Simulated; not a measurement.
`N=[C](F)[Zn][F]` + dimethylamine → `C[N](C)[Zn][F]` + `N=CF`  (ligand exchange at a Zn–C bond)

Computed with an electronic-structure code on PBE0-D4/def2-TZVP structures; ΔE is electronic, products minus reactants. CBS: MP2 limit from def2 TZ/QZ plus the TZ coupled-cluster correction, frozen cores. This one scheme is used for every species. DFT in def2-TZVPP. B3LYP here is the variant with VWN-RPA as its local correlation; programs differ in this. Scalar relativity is left out up to krypton. One conformer a species, not always the lowest.

```json
{"level": "PBE-D4", "ΔE (kJ/mol)": "1.6", "difference from CCSD(T)/CBS": "11.7"}
{"level": "B97M-V", "ΔE (kJ/mol)": "-1.7", "difference from CCSD(T)/CBS": "8.4"}
{"level": "PBE0-D4", "ΔE (kJ/mol)": "-3.5", "difference from CCSD(T)/CBS": "6.6"}
{"level": "B3LYP-D4", "ΔE (kJ/mol)": "-4.5", "difference from CCSD(T)/CBS": "5.6"}
{"level": "BHLYP-D4", "ΔE (kJ/mol)": "-8.8", "difference from CCSD(T)/CBS": "1.3"}
{"level": "B2PLYP", "ΔE (kJ/mol)": "-7.1", "difference from CCSD(T)/CBS": "3.0"}
{"level": "r2SCAN", "ΔE (kJ/mol)": "-2.7", "difference from CCSD(T)/CBS": "7.4"}
{"level": "PBE0", "ΔE (kJ/mol)": "-1.7", "difference from CCSD(T)/CBS": "8.4"}
{"level": "BHLYP", "ΔE (kJ/mol)": "-6.1", "difference from CCSD(T)/CBS": "4.0"}
{"level": "CAM-B3LYP", "ΔE (kJ/mol)": "-5.4", "difference from CCSD(T)/CBS": "4.7"}
{"level": "LC-ωPBE", "ΔE (kJ/mol)": "-6.4", "difference from CCSD(T)/CBS": "3.7"}
{"level": "RPA@PBE/def2-TZVPP", "ΔE (kJ/mol)": "-11.4", "difference from CCSD(T)/CBS": "-1.3"}
{"level": "MP2/def2-TZVPP", "ΔE (kJ/mol)": "-16.1", "difference from CCSD(T)/CBS": "-6.0"}
{"level": "SCS-MP2/def2-TZVPP", "ΔE (kJ/mol)": "-15.0", "difference from CCSD(T)/CBS": "-4.9"}
{"level": "MP2/CBS(def2)", "ΔE (kJ/mol)": "-15.4", "difference from CCSD(T)/CBS": "-5.3"}
{"level": "CCSD/CBS(def2)", "ΔE (kJ/mol)": "-10.7", "difference from CCSD(T)/CBS": "-0.6"}
{"level": "CCSD(T)/CBS", "ΔE (kJ/mol)": "-10.1", "difference from CCSD(T)/CBS": "0"}
```

Largest T1 diagnostic among the species: 0.017.

From BLYP to BHLYP (50 % exact exchange), in def2-TZVPP and without D4, ΔE moves by −9.5 kJ/mol. Leaving LDA and LC-ωPBE aside and taking each functional with its dispersion term where it has one, the values, not all of them listed here, spread over 11.7 kJ/mol, from PBE-QIDH to revPBE-D4. LDA lies −7.8 kJ/mol from PBE without D4. The D4 term adds −3.1 kJ/mol with B3LYP and −1.8 kJ/mol with PBE0; it sums over pairs of atoms, weighted by their polarisabilities, and B3LYP, whose exchange is more repulsive, gets the larger term.

CCSD(T)/CBS has its own doubt, a few kJ/mol, so smaller differences from it don't rank the levels.

Wall times of runs on species here (5 to 11 atoms): revPBE-D4/def2-TZVPP single point (4 runs), 0.65 to 2.9 s each on 2 to 4 threads; LC-wPBE/def2-TZVPP single point (3 runs), 0.8 to 3.9 s each on 2 to 4 threads; BHLYP-D4/def2-TZVPP single point (4 runs), 0.75 to 5.5 s each on 2 to 4 threads; B3LYP-D4/def2-TZVPP single point (4 runs), 0.95 to 8.5 s each on 2 to 4 threads; CCSD(T)/def2-TZVPP single point (2 runs), 5.5 to 26 s each on 2 threads; PBE0-D4/def2-TZVP vibrational analysis (4 runs), 18 s to 3.8 min each on 2 to 4 threads. They ran on Arm Neoverse V1 or Arm Neoverse V2 (where recorded). Some hosts were shared with other jobs. The program was a development build.
